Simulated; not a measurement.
Neutral darmstadtium, configuration [Rn] 5f14 6d9 7s1 (a chosen configuration; the ground configuration is not known).

Calculated with a radial shooting solver on a logarithmic mesh with Libxc functionals: Dirac Kohn-Sham, PBE, spin-unpolarised, spherical densities, point nucleus; open shells are shared between the two j in proportion to 2j + 1.

Energy parts (eV):
total: -1229808.16
kinetic: 1757382.80
electron-nucleus: -3409531.32
Hartree: 440848.15
exchange-correlation: -18507.79

Orbitals (lengths in bohr, moments of r in powers of bohr; r(90%) holds 90 % of the orbital's charge):
orbital  occ.  eigenvalue (eV)       <r^4>  r(90%)      <r>   <1/r>
1s1/2       2        -183488.4   6.850e-08  0.0192  0.01008   182.8
2s1/2       2        -36951.24   8.340e-06  0.0669  0.04145   48.51
2p1/2       2        -35762.42   4.460e-06  0.0568  0.03247   48.11
2p3/2       4        -25929.11  0.00001275  0.0743  0.04557   28.13
3s1/2       2        -9834.597   0.0003011   0.163   0.1098   16.96
3p1/2       2        -9309.157   0.0002469   0.156   0.1020   16.76
3p3/2       4        -6940.322   0.0005263   0.188   0.1253   11.43
3d3/2       4        -6198.718   0.0003178   0.167   0.1069   11.33
3d5/2       6        -5787.121   0.0003855   0.175   0.1133   10.53
4s1/2       2        -2772.165    0.005695   0.338   0.2359   7.187
4p1/2       2        -2526.810    0.005568   0.337   0.2322   7.038
4p3/2       4        -1857.116     0.01069   0.397   0.2751   5.229
4d3/2       4        -1498.635     0.01021   0.394   0.2667   5.061
4d5/2       6        -1389.060     0.01195   0.409   0.2782   4.773
4f5/2       6        -918.0247    0.009964   0.393   0.2577   4.556
4f7/2       8        -886.0487     0.01073   0.400   0.2631   4.448
5s1/2       2        -699.8127     0.08426   0.660   0.4690   3.298
5p1/2       2        -593.6361     0.09373   0.679   0.4788   3.171
5p3/2       4        -405.1844      0.1800   0.799   0.5641   2.471
5d3/2       4        -257.1259      0.2445   0.865   0.5998   2.264
5d5/2       6        -230.3405      0.2900   0.903   0.6259   2.145
6s1/2       2        -118.3487       1.580    1.37   0.9741   1.440
6p1/2       2         -81.9734       2.220    1.50    1.051   1.315
5f5/2       6         -57.7892      0.7251    1.13   0.7452   1.750
5f7/2       8         -52.4395      0.8081    1.16   0.7638   1.704
6p3/2       4         -45.2667       5.342    1.87    1.299   1.009
7s1/2       1          -8.1653       101.3    3.90    2.638  0.4861
6d3/2     3.6          -7.2726       30.31    2.84    1.839  0.7115
6d5/2     5.4          -4.8697       49.73    3.19    2.032  0.6452
7p1/2       0          -2.3218       469.3    5.71    3.659  0.3508

The highest occupied level is 6d5/2 at -4.870 eV. Summed over all electrons, <r^2> = 80.14 bohr^2, which gives a Langevin (diamagnetic) susceptibility term of -63.5 x 10^-6 cm^3/mol. The density falls to 0.001 e/bohr^3 at r = 4.45 bohr.

The calculation behind this took 0.29 s on one thread (processor not recorded).
